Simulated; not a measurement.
Results of a calculation; reference values are marked as such.
Valence configurations of the dubnium ion Db+ (all share [Rn]). Level of theory: scalar-relativistic Kohn-Sham, PBE, spin-polarised, spherical densities, finite nucleus; open shells are filled with parallel spins first (spin-orbit coupling, left out, can overturn this in heavy ions); Fermi nuclear charge, rms radius 5.96 fm (estimated from 0.836 A^(1/3) + 0.57 fm) (a radial shooting solver on a logarithmic mesh with Libxc functionals). Energies are relative to 5f14 6d2 7s2; eigenvalues in eV for spin up.

| valence | E (eV) | moment (Bohr magnetons) | e(5f) | e(6d) | e(7p) | e(7s) |
|---|---|---|---|---|---|---|
| 5f14 6d2 7s2 | 0.000 | 2 | -32.336 | -11.150 | - | -13.815 |
| 5f14 6d2 7s1 7p1 | 5.463 | 4 | -34.131 | -12.845 | -8.021 | -15.350 |
| 5f12 6d4 7s2 | 49.261 | 6 | -44.154 | -14.101 | - | -15.205 |
| 5f13 6d2 7s2 7p1 | 28.931 | 4 | -41.948 | -15.128 | -8.465 | -16.423 |
| 5f13 6d3 7s2 | 22.834 | 4 | -38.239 | -12.665 | - | -14.570 |
| 5f14 7s2 7p2 | 10.539 | 2 | -39.508 | - | -9.416 | -17.253 |
| 5f14 6d3 7s1 | 1.145 | 4 | -30.712 | -10.588 | - | -13.600 |
| 5f14 6d1 7s2 7p1 | 4.777 | 2 | -35.918 | -13.467 | -8.196 | -15.606 |
| 5f13 6d2 7p3 | 43.368 | 6 | -45.353 | -17.912 | -10.200 | - |
| 5f14 7s1 7p3 | 17.105 | 4 | -41.113 | - | -10.312 | -18.531 |

NIST lists [Rn] 5f14 6d2 7s2 as the ground configuration; this level of theory agrees among the configurations tried. The energies are those of spherical high-spin densities, not of single terms.

Run times: 10 timed runs behind this took 0.35 to 0.45 s of wall time each (median 0.42 s), on one thread of Intel Xeon Platinum 8488C. The hosts were shared with other jobs, which can slow a run.
